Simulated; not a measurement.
A trace of molecular dynamics of C$_{3}$H$_{8}$FNSSi (15 atoms, charge 0, multiplicity 1).

Computed with RKS PBE-D4/STO-3G.

```yaml
ensemble: NVT, Langevin thermostat
set_temperature: 400 K
friction: 0.02 /fs
seed: 499543
```

```tsv
time (fs)	T (K)	potential energy less start (eV)
0.0	373	0.000
8.0	33729	15.294
16.0	109844	25.855
24.0	104266	41.788
32.0	295669	47.389
40.0	219436	43.511
48.0	167828	48.819
56.0	120305	53.110
64.0	85431	55.146
72.0	61405	55.516
80.0	44943	54.155
88.0	31684	54.870
96.0	23460	55.270
104.0	17242	54.969
112.0	13099	54.398
120.0	9676	54.098
128.0	7301	53.650
136.0	5386	53.620
144.0	3915	52.989
152.0	2945	52.540
160.0	2534	52.044
```

Problem. Is this trajectory sound?

Solution. The temperature shot up to 300000 K, far beyond the bath's, so the integration failed: the time step of 4 fs is too long for the fastest motions that this run met, and the later frames carry no physical meaning.

Run time: 12 min on 1 thread of Intel(R) Xeon(R) 6975P-C (Granite Rapids), on a shared host, peak memory 0.12 GiB.
